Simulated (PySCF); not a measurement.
Structure problem from calculated spectra and properties.

Formula: C10H24O2Si.

| Item | Value |
| --- | --- |
| Polarisability | 154.4 au [B3LYP/def2-SVPD] |
| 13C NMR | chemical shifts (computed TMS as zero) by class: 69.0 (2 C), 27.3 (4 C), 13.1 (2 C), 11.0 (2 C) ppm [GIAO KT2/pcSseg-1] |
| 1H NMR | chemical shifts (computed TMS as zero) by class: 4.30 (2 H), 1.23 (12 H), 1.12 (6 H), 0.62 (4 H) ppm [GIAO KT2/pcSseg-1] |
| Triplet | lowest triplet excitation (Tamm–Dancoff): 6.52 eV [TDA B3LYP/def2-SVPD] |
| Rotational structure | rotational constants A, B, C: 0.683, 0.552, 0.424 GHz [PBE0-D3(BJ)/def2-SVP] |
| UV, strongest line | among the 10 lowest singlet transitions: S2 at 6.91 eV (179 nm, f = 0.018) [TDDFT B3LYP/def2-SVPD] |
| Dipole | 0.74 D [B3LYP/def2-SVPD] |

The electronic properties come from PySCF, for the isolated species, density fitting. Levels stand in brackets. Geometry: PBE0-D3(BJ)/def2-SVP, one conformer, isolated molecule. NMR classes are plain means over equivalent atoms (diastereotopic ones count apart unless rotation or inversion swaps them), as if these changed places fast.

Question: Propose a structure and show how it fits.

Answer: 10 carbons fall into 4 classes; from least to most shielded: carbon bonded to 2 C, O and H (69.0 ppm, 2 C, up to 3.0 ppm apart in this geometry), carbon bonded to C and 3 H (27.3 ppm, 4 C), carbon bonded to C, Si and 2 H (13.1 ppm, 2 C, up to 2.4 ppm apart in this geometry), carbon bonded to C and 3 H (11.0 ppm, 2 C). Hydrogen classes from least to most shielded: 2 H on 2 like atoms (carbon bonded to 2 C, O and H) (4.30 ppm), 12 H on 4 like atoms (carbon bonded to C and 3 H) (1.23 ppm, a mean of values up to 1.1 ppm apart in this geometry), 6 H on 2 like atoms (carbon bonded to C and 3 H) (1.12 ppm), 4 H on 2 like atoms (carbon bonded to C, Si and 2 H) (0.62 ppm). The optimised geometry has point group C1 and is an asymmetric top. Structure: `C(O[Si](CC)(CC)OC(C)C)(C)C` (SiEt2(OiPr)2). Computed isomers that give other values at the same levels: `CC(C)(C)O[Si](C)(C)OC(C)(C)C` (rotational constant A: 0.973 GHz; this holds for the one conformer computed). The assignments are read from this structure; whether some other isomer fits the data as well wasn't checked.

Wall times with 37 atoms in the input: KT2/pcSseg-1 NMR shielding, 2 min; TDDFT B3LYP/def2-SVPD, 3.7 min; PBE0-D3(BJ)/def2-SVP geometry optimisation (2 runs), 6 to 20 min each. They ran on 2 threads of AMD EPYC 7R43 or AMD EPYC 9R45. Each time covers all that its run computed. The hosts were shared with other jobs.
